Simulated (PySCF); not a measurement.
Choosing a molecule for a target property.

Species are written as SMILES; each is one conformer at its optimised geometry, gas phase, non-relativistic unless stated. Electronic properties by PySCF.

Dipoles, sizes and rotational constants follow the conformer. The torsions of the flexible species, by atom-mapped SMILES:
- `[CH3:1][S:2][C:3]([F:4])([F:5])[SiH:6]([CH3:7])[CH3:8]`: C1–S2–C3–F4 -57°, S2–C3–Si6–C7 -60°
- `[CH3:1][S:2][C@@H:3]([F:4])[SiH2:5][CH2:6][CH2:7][F:8]`: C1–S2–C3–F4 70°, S2–C3–Si5–C6 -51°, C3–Si5–C6–C7 -46°, Si5–C6–C7–F8 -174°
- `[CH3:1][CH2:2]/[CH:3]=[CH:4]\[SiH2:5][S:6][SiH3:7]`: C1–C2–C3–C4 -109°, C3–C4–Si5–S6 177°, C4–Si5–S6–Si7 66°
- `[CH3:1][C@H:2]([C:3](=[O:4])[CH2:5][SiH3:6])[C:7]([Cl:8])([Cl:9])[Cl:10]`: C1–C2–C3–O4 -85°, C2–C3–C5–Si6 -108°, C1–C2–C7–Cl8 54°
- `[O+:1]#[C:2][CH2:3][O:4][CH:5]1[CH2:6][CH2:7][CH2:8]1`: O1–C2–C3–O4 -6°, C2–C3–O4–C5 -104°, C3–O4–C5–C6 -62°

Question: Wanted: dipole moment below 2 D (PBE0/pcSseg-1) and HOMO–LUMO gap above 6.5 eV (PBE0/pcSseg-1), at GFN2-xTB geometries. Which candidate meets both?
A. `CC/C=C\[SiH2]S[SiH3]`
B. `CSC(F)(F)[SiH](C)C`
C. `CS[C@@H](F)[SiH2]CCF`
D. `C[C@H](C(=O)C[SiH3])C(Cl)(Cl)Cl`

Answer: B. Computed values:
```csv
species,dipole moment,HOMO–LUMO gap
CSC(F)(F)[SiH](C)C,1.00 D,7.39 eV
CC/C=C\[SiH2]S[SiH3],2.68 D,6.57 eV
CS[C@@H](F)[SiH2]CCF,3.17 D,7.52 eV
C[C@H](C(=O)C[SiH3])C(Cl)(Cl)Cl,3.87 D,6.42 eV
```

Question: Wanted: HOMO energy below -7.1 eV (PBE0/pcSseg-1) and smallest rotational constant below 0.46 GHz (GFN2-xTB), at GFN2-xTB geometries. Which candidate meets both?
A. `CS[C@@H](F)[SiH2]CCF`
B. `CSC(F)(F)[SiH](C)C`
C. `C(C[SiH3])(=O)[C@@H](C)C(Cl)(Cl)Cl`
D. `CC/C=C\[SiH2]S[SiH3]`
E. `[O+]#CCOC1CCC1`

Answer: C. Computed values:
```
                           species  HOMO energy  smallest rotational constant
                    [O+]#CCOC1CCC1    -12.64 eV                     0.995 GHz
C(C[SiH3])(=O)[C@@H](C)C(Cl)(Cl)Cl     -7.49 eV                     0.410 GHz
              CC/C=C\[SiH2]S[SiH3]     -7.17 eV                     0.514 GHz
              CS[C@@H](F)[SiH2]CCF     -7.06 eV                     0.683 GHz
                CSC(F)(F)[SiH](C)C     -6.92 eV                     0.816 GHz
```

Time and hardware: 5 timed runs behind this (PBE0/pcSseg-1 NMR shielding; inputs of 17 to 19 atoms) took 37 s to 3.6 min of wall time each (median 45 s), on one thread of various AMD EPYC, Arm Neoverse and Intel Xeon processors. The hosts were shared with other jobs, which can slow a run.
